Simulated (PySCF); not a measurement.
**Predicted spectroscopic data**

[PySCF: shieldings: GIAO PBE0/pcSseg-1; J couplings at B3LYP/pcJ-1 (spin–dipole term left out of most H,H and C,H couplings); PBE0-D3(BJ)/def2-SVP geometry; in vacuum; no relativistic terms; a single conformation; rapidly exchanging positions averaged]

References, each an isolated molecule treated in the same way: $^{1}$H and $^{13}$C vs TMS. Multiplet labels drop J under 1 Hz and among equivalent protons, and merge close values. Unscaled 3J(H,H) run several per cent high. Shifts are as computed. Against solution values, carbons near 30 ppm lie about +2 ppm off and those near 130 ppm about +5 ppm; carbons on Br a further +13 ppm. Of 1211 compounds with measured shifts, 218 miss one by over three times the rms of a fit or turn the order of signals round; such compounds aren't used in these exercises. Spin–orbit coupling, which shields carbons bonded to Br, is absent.

**1.** Cyclobutene (C1=CCC1, C4H6). $^{1}$H NMR (600 MHz, computed): δ 6.26 (m, 2H), 2.62 (m, 4H). $^{13}$C{$^{1}$H} NMR (computed): δ 146.7 (CH), 33.5 (CH2).

**2.** `InChI=1S/C2H2BrN/c3-1-2-4/h1H2`. $^{1}$H NMR (600 MHz, computed): δ 3.59 (s, 2H). $^{13}$C{$^{1}$H} NMR (computed): δ 120.1 (C), 20.2 (CH2).

Timing: 4 timed runs behind this (inputs of 6 to 10 atoms) took 6.9 to 22 s of wall time each, on one thread of Arm Neoverse N1 or Arm Neoverse V1. Of these: B3LYP/pcJ-1 indirect spin-spin coupling (10 atoms), 8 s; PBE0/pcSseg-1 NMR shielding (2 runs, 6 to 10 atoms), 6.9 to 13 s each. The times give a sense of scale, and aren't a controlled comparison. The hosts were shared with other jobs.
